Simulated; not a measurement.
Intended: C₂HCl₃, charge +1, doublet, at a GFN2-xTB geometry (a state made from the parent by changing its charge; the spin is typed, not shown lowest), R2SCAN/6-31G**.

Here is a job for the program.
Input:
```yaml
crystal:
  periodic: [false, false, false]
  atoms:
    - {symbol: Cl, position_ang: [2.15148935, 0.62998113, -0.02558626]}
    - {symbol: C, position_ang: [0.98845082, -0.54508665, -0.03437003]}
    - {symbol: C, position_ang: [-0.37410702, -0.27292460, 0.00002144]}
    - {symbol: Cl, position_ang: [-0.97112034, 1.30174215, 0.05453144]}
    - {symbol: Cl, position_ang: [-1.47493071, -1.55003980, -0.01276133]}
    - {symbol: H, position_ang: [1.32148615, -1.58055169, -0.06903390]}
basis:
  gaussian:
  orbitals: 6-31G__.json
hamiltonian:
  xc: r2scan
total_charge: 1
magnetization: {spin_polarized: true, initial_magnetization: 1}
```
The basis file holds 6-31G** in the JSON format of the Basis Set Exchange.

What the program printed (banner, timings and long lists left out):

```
Error: YAML parse error: error: line 11 column 11: `gaussian:` is empty; name the basis at `orbitals`, or remove the key
  --> <input>:11:11
   |
 9 |     - {symbol: H, position_ang: [1.32148615, -1.58055169, -0.06903390]}
10 | basis:
11 |   gaussian:
   |           ^ `gaussian:` is empty; name the basis at `orbitals`, or remove the key
12 |   orbitals: 6-31G__.json
13 | hamiltonian:
   |
```

Diagnose this run.

The block under gaussian lost its indent. The program stops before any SCF cycle: `Error: YAML parse error: error: line 11 column 11: 'gaussian:' is empty; name the basis at 'orbitals', or remove the key`. Mend: indent orbitals under gaussian.
Input:
```diff
   gaussian:
-  orbitals: 6-31G__.json
+    orbitals: 6-31G__.json
 hamiltonian:
```
The mended run converges to -1456.86152 Eh.
